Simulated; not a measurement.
System: 1,2,3,4-tetrahydro-1,4-disiline, C₄H₁₀Si₂ (charge 0, singlet). SMILES: C1=C[SiH2]CC[SiH2]1
Coordinates optimised at B3LYP-D3(BJ)/def2-TZVP:
```
C
H 1 1.0938
H 1 1.0948 2 106.06
C 1 1.5453 2 110.88 3 -119.63
H 4 1.0938 1 110.88 2 52.24
H 4 1.0948 5 106.06 1 119.63
Si 1 1.8817 2 109.33 3 116.42
H 7 1.4849 1 111.15 2 -70.25
H 7 1.4871 8 107.41 1 -120.78
C 7 1.8718 8 109.30 9 -118.79
C 10 1.3417 7 124.64 8 -133.02
H 10 1.0904 11 117.99 7 -178.99
H 11 1.0904 10 117.99 12 -0.61
Si 11 1.8718 13 117.37 10 -179.06
H 14 1.4849 11 109.30 13 45.98
H 14 1.4871 15 107.41 11 118.79
```
Charge 0, spin multiplicity 1.

Atomisation energy built up term by term with the program (kcal/mol; UHF references for open shells; valence terms freeze the core; atomic spin-orbit terms are left out). CBS(X,Y): correlation extrapolated as X^-3; Hartree-Fock from the larger set.

| term | basis | kcal/mol |
|---|---|---|
| Hartree-Fock | cc-pV(Q+d)Z | (withheld) |
| CCSD correlation | CBS(cc-pV(T+d)Z,cc-pV(Q+d)Z) | 331.54 |
| (T) | CBS(cc-pV(T+d)Z,cc-pV(Q+d)Z) | (withheld) |
| core correlation | cc-pwCVTZ | 4.54 |
| scalar relativity (X2C) | cc-pVTZ-DK against cc-pVTZ | -2.03 |
| sum: De |  | (withheld) |

Q: Fill in the missing entries.

A: 
- Hartree-Fock, kcal/mol: 1108.39
- (T), kcal/mol: 20.93
- sum: De, kcal/mol: 1463.4
